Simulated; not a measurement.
Mulliken charges of `C[O][Zn][NH2]` from r2SCAN/def2-TZVPP (PBE0-D4/def2-TZVP geometry).

```json
{"atom": "C1", "x (Å)": "0.284", "y (Å)": "1.917", "z (Å)": "0.137", "charge (e)": "0.068"}
{"atom": "O2", "x (Å)": "0.548", "y (Å)": "0.711", "z (Å)": "0.793", "charge (e)": "-0.494"}
{"atom": "Zn3", "x (Å)": "0.056", "y (Å)": "-0.900", "z (Å)": "0.254", "charge (e)": "0.466"}
{"atom": "N4", "x (Å)": "-0.326", "y (Å)": "-2.637", "z (Å)": "-0.080", "charge (e)": "-0.459"}
{"atom": "H5", "x (Å)": "0.726", "y (Å)": "1.963", "z (Å)": "-0.868", "charge (e)": "0.040"}
{"atom": "H6", "x (Å)": "0.718", "y (Å)": "2.738", "z (Å)": "0.720", "charge (e)": "0.043"}
{"atom": "H7", "x (Å)": "-0.791", "y (Å)": "2.123", "z (Å)": "0.036", "charge (e)": "0.040"}
{"atom": "H8", "x (Å)": "0.091", "y (Å)": "-3.031", "z (Å)": "-0.912", "charge (e)": "0.148"}
{"atom": "H9", "x (Å)": "-1.307", "y (Å)": "-2.882", "z (Å)": "-0.081", "charge (e)": "0.148"}
```

Q: By hand: the dipole of these point charges (1 e Å = 4.8032 D).

A: Σ q r = (-0.227, -0.024, -0.377) e Å, of length 0.441 e Å = 2.12 D.

Q: How does the dipole of the full density compare? (An estimate is asked.)

A: Computed: (-0.222, -0.082, -0.358) e Å, 2.06 D; the point charges give 1.03 times that, at 8° from its direction.

Point charges leave out the atoms' own dipoles, such as those of lone pairs, and Mulliken's split depends on the basis, so the close match here is no proof of good charges.

Wall-clock times of runs on this molecule (9 atoms): PBE0-D4/def2-TZVPP single point, 0.9 s; PBE0-D4/def2-TZVP relaxation, 14 s; PBE0-D4/def2-TZVP vibrational analysis, 45 s. They ran on 4 threads of AMD EPYC 9R45. The hosts were shared, so the times are rough. The program was a development build.
